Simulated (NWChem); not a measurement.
System: CH$_{3}$NOSi; SMILES C1=N[SiH2]O1

Excerpt of the output:

```
             Northwest Computational Chemistry Package (NWChem) 7.3.0
             --------------------------------------------------------

 CS  symmetry detected

                             Geometry "geometry" -> ""
                             -------------------------

 Output coordinates in angstroms (scale by  1.889725989 to convert to a.u.)

  No.       Tag          Charge          X              Y              Z
 ---- ---------------- ---------- -------------- -------------- --------------
    1 C                    6.0000    -0.06511598    -1.17052931     0.00000000
    2 N                    7.0000    -1.16545985    -0.48028145     0.00000000
    3 Si                  14.0000    -0.03604399     0.91008051     0.00000000
    4 O                    8.0000     1.11220834    -0.44631047     0.00000000
    5 H                    1.0000     0.04116212    -2.27627042     0.00000000
    6 H                    1.0000     0.05735088     1.74538648     1.23869500
    7 H                    1.0000     0.05735088     1.74538648    -1.23869500

 Effective nuclear repulsion energy (a.u.)     159.1406662004

      Symmetry information
      --------------------

 Group name             Cs
 Group number              2
 Group order               2
 No. of unique centers     6

                                 NWChem DFT Module
                                 -----------------

 Summary of "ao basis" -> "ao basis" (spherical)
 ------------------------------------------------------------------------------
       Tag                 Description            Shells   Functions and Types
 ---------------- ------------------------------  ------  ---------------------
 C                          def2-svp                 6       14   3s2p1d
 N                          def2-svp                 6       14   3s2p1d
 Si                         def2-svp                 8       18   4s3p1d
 O                          def2-svp                 6       14   3s2p1d
 H                          def2-svp                 3        5   2s1p

      Symmetry analysis of basis
      --------------------------

        a'         52
        a"         23

            General Information
            -------------------
          SCF calculation type: DFT
          Wavefunction type:  closed shell.
          No. of atoms     :     7
          No. of electrons :    38
           Alpha electrons :    19
            Beta electrons :    19
          Charge           :     0
          Spin multiplicity:     1
          Use of symmetry is: off; symmetry adaption is: on
          Maximum number of iterations: 150
          AO basis - number of functions:    75
                     number of shells:    35
          Convergence on energy requested:  1.00D-06
          Convergence on density requested:  1.00D-05
          Convergence on gradient requested:  5.00D-04

              XC Information
              --------------
                         B3LYP Method XC Potential
                     Hartree-Fock (Exact) Exchange  0.200
                        Slater Exchange Functional  0.800 local
                    Becke 1988 Exchange Functional  0.720 non-local
              Lee-Yang-Parr Correlation Functional  0.810
                  VWN I RPA Correlation Functional  0.190 local

             Grid Information
             ----------------
          Grid used for XC integration:  medium
          Radial quadrature: Mura-Knowles
          Angular quadrature: Lebedev.
          Tag              B.-S. Rad. Rad. Pts. Rad. Cut. Ang. Pts.
          ---              ---------- --------- --------- ---------
          C                   0.70       49           9.0       434
          N                   0.65       49           8.0       434
          Si                  1.10       88          10.0       590
          O                   0.60       49           8.0       434
          H                   0.35       45          11.0       434
          Grid pruning is: on
          Number of quadrature shells:   370
          Spatial weights used:  Erf1

      Superposition of Atomic Density Guess
      -------------------------------------

 Sum of atomic energies:        -456.79652735

      Non-variational initial energy
      ------------------------------

[...]

                                NWChem TDDFT Module
                                -------------------

            General Information
            -------------------
           No. of orbitals :     150
            Alpha orbitals :      75
             Beta orbitals :      75
        Alpha frozen cores :       0
         Beta frozen cores :       0
     Alpha frozen virtuals :       0
      Beta frozen virtuals :       0
         Spin multiplicity :       1
    Number of AO functions :      75
        Use of symmetry is : off
      Symmetry adaption is : on
         Schwarz screening :  0.10D-07

              XC Information
              --------------
                  B3LYP Method XC Potential
              Hartree-Fock (Exact) Exchange   0.20
                 Slater Exchange Functional   0.80 local
             Becke 1988 Exchange Functional   0.72 non-local
       Lee-Yang-Parr Correlation Functional   0.81
           VWN I RPA Correlation Functional   0.19 local

             TDDFT Information
             -----------------
          Calculation type : TDDFT
         Wavefunction type : Restricted singlets
          No. of electrons :      38
           Alpha electrons :      19
            Beta electrons :      19
              No. of roots :       8
          Max subspacesize :    5600
            Max iterations :     100
               Target root :       1
           Target symmetry : none
      Symmetry restriction : off
                 Algorithm : Optimal
        Davidson threshold :  0.10D-03

    8 smallest eigenvalue differences (eV)
--------------------------------------------------------
  No. Spin  Occ  Vir  Irrep   E(Occ)    E(Vir)   E(Diff)
--------------------------------------------------------
    1    1   19   20 a'       -0.279    -0.021     7.005
    2    1   19   21 a"       -0.279    -0.018     7.101
    3    1   18   20 a"       -0.285    -0.021     7.166
    4    1   18   21 a'       -0.285    -0.018     7.262
    5    1   19   22 a'       -0.279     0.040     8.684
    6    1   18   22 a"       -0.285     0.040     8.845
    7    1   17   20 a'       -0.354    -0.021     9.062
    8    1   17   21 a"       -0.354    -0.018     9.158
--------------------------------------------------------

  Entering Davidson iterations
  Restricted singlet excited states

  Iter   NTrls   NConv    DeltaV     DeltaE      Time
  ----  ------  ------  ---------  ---------  ---------
    1      8       0     0.44E+00   0.10+100        7.0
    2     24       0     0.75E-01   0.38E-01       10.1
    3     40       0     0.19E-01   0.26E-02       10.2
    4     56       0     0.66E-02   0.21E-03       10.2
    5     72       1     0.25E-02   0.19E-04       10.2
    6     86       3     0.75E-03   0.21E-05        9.4
    7     96       7     0.27E-03   0.17E-06        7.9
    8     98       7     0.10E-03   0.17E-07        4.9
    9    100       8     0.74E-04   0.18E-08        4.7
  ----  ------  ------  ---------  ---------  ---------
  Convergence criterion met

  Ground state a'       -459.168119630237 a.u.

  ----------------------------------------------------------------------------
  Root   1 singlet a"             0.200727852 a.u.                5.4621 eV
  ----------------------------------------------------------------------------
     Transition Moments    X -0.00000   Y -0.00000   Z  0.08096
     Dipole Oscillator Strength                    0.0008770905
     Electric Quadrupole                           0.0000000319
     Magnetic Dipole                               0.0000014124
     Total Oscillator Strength                     0.0008785349

     Occ.   18  a"  ---  Virt.   20  a'  -0.06367 X
     Occ.   19  a'  ---  Virt.   21  a"   0.99687 X
  ----------------------------------------------------------------------------
  Root   2 singlet a'             0.214624620 a.u.                5.8402 eV
  ----------------------------------------------------------------------------
     Transition Moments    X  0.04863   Y  0.21253   Z  0.00000
     Dipole Oscillator Strength                    0.0068015354
     Electric Quadrupole                           0.0000000084
     Magnetic Dipole                               0.0000006566
     Total Oscillator Strength                     0.0068022003

     Occ.   18  a"  ---  Virt.   21  a"   0.08320 X
     Occ.   19  a'  ---  Virt.   20  a'  -0.99535 X
  ----------------------------------------------------------------------------
  Root   3 singlet a"             0.217611451 a.u.                5.9215 eV
  ----------------------------------------------------------------------------
     Transition Moments    X  0.00000   Y  0.00000   Z -0.13821
     Dipole Oscillator Strength                    0.0027712210
     Electric Quadrupole                           0.0000000035
     Magnetic Dipole                               0.0000000361
     Total Oscillator Strength                     0.0027712606

     Occ.   18  a"  ---  Virt.   20  a'   0.99652 X
     Occ.   19  a'  ---  Virt.   21  a"   0.06331 X
  ----------------------------------------------------------------------------
  Root   4 singlet a'             0.242570224 a.u.                6.6007 eV
  ----------------------------------------------------------------------------
     Transition Moments    X -0.48739   Y  0.27527   Z -0.00000
     Dipole Oscillator Strength                    0.0506682800
     Electric Quadrupole                           0.0000000380
     Magnetic Dipole                               0.0000042855
     Total Oscillator Strength                     0.0506726035

[...]
```

Level: B3LYP/def2-SVP, full TDDFT. Structure relaxed at the PBE-D3(BJ)/def2-SVP level.

Reconstruct the input file.

Several could match; the one computed here: the input that was run:
```
start job
memory heap 200 mb stack 900 mb global 1100 mb
geometry units angstroms noautoz
  C     -0.070141    -1.199482     0.000000
  N     -1.156337    -0.487178     0.000000
  Si     0.000896     0.880118     0.000000
  O      1.121553    -0.499160     0.000000
  H      0.013810    -2.307142     0.000000
  H      0.111122     1.713370     1.238695
  H      0.111122     1.713370    -1.238695
end
basis spherical
  * library def2-svp
end
dft
  xc b3lyp
  iterations 150
end
tddft
  nroots 8
  notriplet
end
task tddft energy
```
